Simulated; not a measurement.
The einsteinium ion Es+, 98 electrons, occupied as [Rn] 5f11 7s1.

All-electron calculation, Dirac Kohn-Sham, PBE, spin-unpolarised, spherical densities, finite nucleus; open shells fill j = l - 1/2 first; Fermi nuclear charge, rms radius 5.85 fm (estimated from 0.836 A^(1/3) + 0.57 fm). Program: a radial shooting solver on a logarithmic mesh with Libxc functionals.

Energy parts (eV):
| part | energy |
|---|---|
| total | -924355.26 |
| kinetic | 1181312.67 |
| electron-nucleus | -2431365.72 |
| Hartree | 340660.40 |
| exchange-correlation | -14962.60 |

Orbitals (lengths in bohr, moments of r in powers of bohr; r(90%) holds 90 % of the orbital's charge):
| orbital | occ. | eigenvalue (eV) | <1/r> | r(90%) | small-component weight |
|---|---|---|---|---|---|
| 1s1/2 | 2 | -138593.2 | 140.5 | 0.0228 | 1.51e-01 |
| 2s1/2 | 2 | -26638.61 | 36.18 | 0.0801 | 3.62e-02 |
| 2p1/2 | 2 | -25791.74 | 36.24 | 0.0689 | 3.65e-02 |
| 2p3/2 | 4 | -20242.76 | 24.82 | 0.0838 | 2.98e-02 |
| 3s1/2 | 2 | -6882.149 | 13.04 | 0.195 | 1.26e-02 |
| 3p1/2 | 2 | -6486.288 | 12.97 | 0.187 | 1.26e-02 |
| 3p3/2 | 4 | -5183.350 | 9.941 | 0.214 | 1.06e-02 |
| 3d3/2 | 4 | -4558.047 | 9.845 | 0.191 | 1.05e-02 |
| 3d5/2 | 6 | -4305.729 | 9.284 | 0.198 | 1.00e-02 |
| 4s1/2 | 2 | -1829.418 | 5.598 | 0.407 | 4.70e-03 |
| 4p1/2 | 2 | -1645.119 | 5.493 | 0.407 | 4.60e-03 |
| 4p3/2 | 4 | -1293.065 | 4.456 | 0.461 | 3.84e-03 |
| 4d3/2 | 4 | -1001.204 | 4.282 | 0.463 | 3.63e-03 |
| 4d5/2 | 6 | -938.3414 | 4.084 | 0.478 | 3.45e-03 |
| 4f5/2 | 6 | -553.7826 | 3.843 | 0.473 | 3.11e-03 |
| 4f7/2 | 8 | -536.4368 | 3.769 | 0.480 | 3.04e-03 |
| 5s1/2 | 2 | -422.4644 | 2.535 | 0.816 | 1.62e-03 |
| 5p1/2 | 2 | -346.6911 | 2.425 | 0.848 | 1.52e-03 |
| 5p3/2 | 4 | -256.4412 | 2.028 | 0.963 | 1.23e-03 |
| 5d3/2 | 4 | -145.3273 | 1.808 | 1.08 | 1.01e-03 |
| 5d5/2 | 6 | -131.9497 | 1.729 | 1.12 | 9.52e-04 |
| 5f5/2 | 6 | -11.9727 | 1.190 | 1.84 | 4.89e-04 |
| 5f7/2 | 5 | -10.1941 | 1.149 | 1.94 | 4.60e-04 |
| 6s1/2 | 2 | -64.2226 | 1.051 | 1.83 | 3.87e-04 |
| 6p1/2 | 2 | -41.8809 | 0.9292 | 2.07 | 3.07e-04 |
| 6p3/2 | 4 | -28.1589 | 0.7530 | 2.50 | 2.11e-04 |
| 7s1/2 | 1 | -9.4449 | 0.3528 | 5.16 | 4.61e-05 |

The highest occupied level is 7s1/2 at -9.445 eV. Summed over all electrons, <r^2> = 68.35 bohr^2, which gives a Langevin (diamagnetic) susceptibility term of -54.1 x 10^-6 cm^3/mol. The electron density at the nucleus is 1.12e+07 e/bohr^3.

Time and hardware: the calculation behind this took 0.19 s of wall time on one thread (processor not recorded).
